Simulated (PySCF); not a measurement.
# Correlation energy of Bk⁺ (berkelium, charge +1)

[Rn] 5f9 7s1, one real determinant. Calculation: PySCF 2.14, in cc-pVDZ-X2C; scalar relativity by spin-free X2C-1e. Frozen: [Xe] 4f14 5d10; 18 electrons correlated.

| level | correlation energy (mhartree) |
| --- | --- |
| CCSD | -560.90 |
| (T) | -18.51 |
| CCSD(T) | -579.41 |

Diagnostics: T1 = 0.012, D1 = 0.0485, largest double amplitude 0.025.

The real determinant used has ⟨L²⟩ near 24 against 30 for a pure H term, so it mixes terms. Spin-orbit coupling, absent here, splits the open shell strongly.

Cost of the coupled-cluster step: about 40 core-seconds, for 18 correlated electrons.

The reference is one real determinant that mixes LS terms of this configuration.
